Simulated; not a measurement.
Basis sets compared for cyclo-(Cl2SiNMe)2 (C2H6Cl4N2Si2). Charge 0, multiplicity 1. Geometry PBE-D4/def2-SVP. The program on 2 threads of AMD EPYC 7R13 on a shared host and a share (18 GiB) of an NVIDIA H100 80GB HBM3; times are rough, and most runs start from earlier orbitals.

```csv
atom,x (Å),y (Å),z (Å)
Si1,1.226,-0.230,-0.053
Cl2,2.397,-0.251,-1.758
Cl3,2.495,-0.663,1.520
N4,0.228,1.183,0.162
C5,0.504,2.598,0.314
Si6,-1.228,0.232,0.038
Cl7,-2.452,0.268,1.703
Cl8,-2.449,0.661,-1.576
N9,-0.229,-1.188,-0.122
C10,-0.500,-2.600,-0.304
H11,1.408,2.757,0.938
H12,-0.338,3.106,0.828
H13,0.666,3.108,-0.661
H14,0.270,-3.216,0.206
H15,-0.520,-2.895,-1.376
H16,-1.479,-2.870,0.141
```

B3LYP takes the VWN-RPA correlation.

Binding counts from free atoms (Si triplet, Cl doublet, N quartet, C triplet, H doublet) in the same basis, without a counterpoise term.

| level | functions | energy (Eh) | HOMO (eV) | LUMO (eV) | binding per atom (eV) | wall time |
| --- | --- | --- | --- | --- | --- | --- |
| HF/STO-3G | 80 | -2575.6478 | -9.24 | 5.76 | 3.25 | 1 s |
| HF/6-31G | 126 | -2603.8867 | -11.23 | 2.17 | 2.28 | 2.5 s |
| PBE-D4/def2-SVP | 194 | -2607.2563 | -5.72 | -1.21 | 4.07 | 4.5 s |
| B3LYP-D4/6-31G | 126 | -2609.1785 | -7.24 | -1.55 | 3.50 | 4.9 s |
| PBE0-D4/def2-SVP | 194 | -2607.4872 | -7.17 | -0.29 | 3.99 | 7.5 s |

Estimate the rows for PBE-D4/def2-TZVP, B3LYP-D4/def2-TZVP, PBE0-D4/def2-TZVP (with forces).


```tsv
level	functions	energy (Eh)	HOMO (eV)	LUMO (eV)	binding per atom (eV)	wall time
PBE-D4/def2-TZVP	382	-2608.3266	-5.90	-1.58	4.07	2.2 s
B3LYP-D4/def2-TZVP	382	-2609.7179	-7.02	-0.86	3.96	3.7 s
PBE0-D4/def2-TZVP (with forces)	382	-2608.5454	-7.26	-0.63	4.00	2.9 s
```
